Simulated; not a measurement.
`C[SiH2]N[SiH2]Cl` + `CN[SiH2]Cl` → `CN([SiH2]Cl)[SiH2]Cl` + `C[SiH2]N`  (ligand exchange at the Si–N bond)

Gas-phase electronic energies from the program, PBE0-D4/def2-TZVP geometries. CCSD(T)/CBS adds triple-zeta CCSD(T) − MP2 to the extrapolated MP2 energy (def2 sets, frozen cores). DFT in def2-TZVPP. B3LYP here is the variant with VWN-RPA as its local correlation; programs differ in this. Each species was taken in one conformer, which may not be the lowest.

```tsv
level	ΔE (kJ/mol)	difference from CCSD(T)/CBS
PBE-D4	11.7	2.3
r2SCAN-D4	11.9	2.5
PBE0-D4	11.8	2.4
B3LYP-D4	11.5	2.1
ωB97X-V	11.3	1.9
B2PLYP	12.8	3.4
PBE	14.5	5.1
r2SCAN	12.6	3.2
B3LYP	16.2	6.8
HF/def2-TZVPP	18.1	8.7
MP2/def2-TZVPP	7.4	-2.0
SCS-MP2/def2-TZVPP	9.4	0.0
CCSD/def2-TZVPP	10.6	1.2
CCSD(T)/def2-TZVPP	9.2	-0.2
MP2/def2-QZVPP	7.5	-1.9
HF/CBS(def2)	18.0	8.6
CCSD(T)/CBS	9.4	0
```

Largest T1 diagnostic among the species: 0.010.

In def2-TZVPP, CCSD(T) changes the Hartree–Fock value by −8.9 kJ/mol (the triples alone add −1.4 kJ/mol) and MP2 changes it by −10.7 kJ/mol. The D4 term adds −4.7 kJ/mol with B3LYP and −2.5 kJ/mol with PBE0; it sums over pairs of atoms, weighted by their polarisabilities, and B3LYP, whose exchange is more repulsive, gets the larger term.

CCSD(T)/CBS has its own doubt, a few kJ/mol and more with outer-core shells, so smaller differences from it don't rank the levels.

Wall-clock times of runs on species here (10 to 13 atoms): PBE-D4/def2-TZVPP single point (4 runs), 2.6 to 3.6 s each on 2 to 4 threads, plus one NVIDIA H100 GPU for one of the runs; PBE0-D4/def2-TZVP vibrational analysis (3 runs), 96 s to 4.1 min each on 2 to 4 threads. They ran on AMD EPYC 7R13 or Arm Neoverse V1 (where recorded). Some hosts and some GPUs were shared with other jobs. The program was a development build.
